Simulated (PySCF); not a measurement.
Problem. What does the PBE0-D3(BJ)/def2-SVP structure of `C[As](C)(C)->[Cu][SiH3]` (Cu(AsMe3)(SiH3)) look like in three dimensions? (Singlet state.)

Solution. 
```
atom  x, y, z in Å
Cu1    0.0180    0.0036   -1.7413
As2   -0.0095   -0.0057    0.6080
C3     1.3237   -1.1048    1.4982
C4     0.2613    1.6999    1.4994
C5    -1.6387   -0.6248    1.4684
H6     1.2109   -1.0479    2.5906
H7     2.3275   -0.7591    1.2141
H8     1.2112   -2.1477    1.1706
H9     1.2292    2.1175    1.1902
H10   -0.5299    2.3992    1.1950
H11    0.2465    1.5790    2.5923
H12   -2.4740    0.0234    1.1685
H13   -1.8580   -1.6493    1.1372
H14   -1.5344   -0.6056    2.5629
Si15   0.0385    0.0276   -4.0399
H16    1.3436    0.4547   -4.6683
H17   -0.9728    0.9568   -4.6694
H18   -0.2495   -1.3001   -4.6989
```

Orientation and origin are arbitrary. Atoms count from 1 in this order. Cu1 (copper bonded to As and Si) is linear (angle 179.6°). As2 (arsenic bonded to 3 C and Cu) is distorted tetrahedral (angles from 101.0° to 117.0°). Si15 (silicon bonded to Cu and 3 H) is distorted tetrahedral (angles from 103.4° to 115.3°). All 3 As–C bonds measure 1.943 to 1.944 Å.

Bonds between heavy atoms (Å): Cu1–As2 2.349, Cu1–Si15 2.299, As2–C3 1.944, As2–C4 1.943, As2–C5 1.944.

Computed, not measured: PySCF 2.14.0, PBE0-D3(BJ)/def2-SVP geometry optimisation, gas phase.

Point group: near C3v, missed by 0.14 Å at most; the miss may be what the optimiser left on a soft mode (C3 holds within 0.08 Å). No PBE0-D3(BJ)/def2-SVP frequencies stand behind this structure, so it isn't proved a minimum.

Cost: the PBE0-D3(BJ)/def2-SVP geometry optimisation behind this (18 atoms in its input) took 6.5 min (wall time) on one thread of Intel Xeon at 2.5 GHz, with a peak memory of 0.9 GiB. The host was shared with other jobs.
